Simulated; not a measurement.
Question: The table gives one normalised radial function P(r) = r R(r) (large component) of No+ in [Rn] 5f14 7s1 (r in bohr). Calculated with a radial shooting solver on a logarithmic mesh with Libxc functionals: Dirac Kohn-Sham, LDA (Slater exchange, Perdew-Wang correlation), spin-unpolarised, spherical densities, finite nucleus; Fermi nuclear charge, rms radius 5.9 fm (estimated from 0.836 A^(1/3) + 0.57 fm).

r,P
0.0005778,0.0006
0.0006781,0.0009
0.0007957,0.0011
0.0009263,0.0015
0.001087,0.0020
0.001276,0.0027
0.001497,0.0036
0.001757,0.0047
0.002062,0.0063
0.0024,0.0081
0.002816,0.0107
0.003305,0.0141
0.003879,0.0184
0.004552,0.0238
0.005341,0.0307
0.006218,0.0389
0.007297,0.0493
0.008563,0.0619
0.01005,0.0767
0.01179,0.0936
0.01384,0.1120
0.01624,0.1310
0.01891,0.1479
0.02219,0.1621
0.02604,0.1693
0.03055,0.1651
0.03585,0.1454
0.04208,0.1065
0.04898,0.0509
0.05748,-0.0242
0.06746,-0.1072
0.07916,-0.1816
0.0929,-0.2259
0.109,-0.2186
0.1269,-0.1519
0.1489,-0.0239
0.1748,0.1336
0.2051,0.2678
0.2407,0.3193
0.2824,0.2479
0.3288,0.0702
0.3859,-0.1763
0.4528,-0.3877
0.5314,-0.4660
0.6236,-0.3595
0.7318,-0.0891
0.8588,0.2632
0.9997,0.5795
1.173,0.8138
1.377,0.9091
1.616,0.8721
1.896,0.7399
2.225,0.5615
2.59,0.3901
3.04,0.2377
3.567,0.1277
4.186,0.0595
4.912,0.0235
5.765,0.0076
6.711,0.0021
7.875,0.0004
9.242,0.0001
10.85,0.0000

Which n and l does it have? It may be an empty orbital.

Answer: n = 6, l = 1: the number of nodes gives n - l - 1 = 4, the rise at small r points to l (this Dirac orbital starts outside the nucleus as r^gamma with gamma = sqrt((l + 1)^2 - (Z/c)^2) = 1.86; the j = 3/2 orbital of l + 1 starts with the same power, but with a smaller coefficient, and then steepens), and the extent must fit the shell. The curve is that of 6p3/2; the two j differ most near the nucleus, where j = l - 1/2 has the larger amplitude, and in heavy atoms j = l - 1/2 is also the more compact. 6p3/2: eigenvalue -29.458 eV, 4 radial nodes at r = 0.0548, 0.153, 0.345, 0.763 bohr, <r> = 1.65 bohr, 90 % of the charge inside 2.41 bohr.

Run time: the run behind this took 0.24 s (wall time) on one thread (processor not recorded).
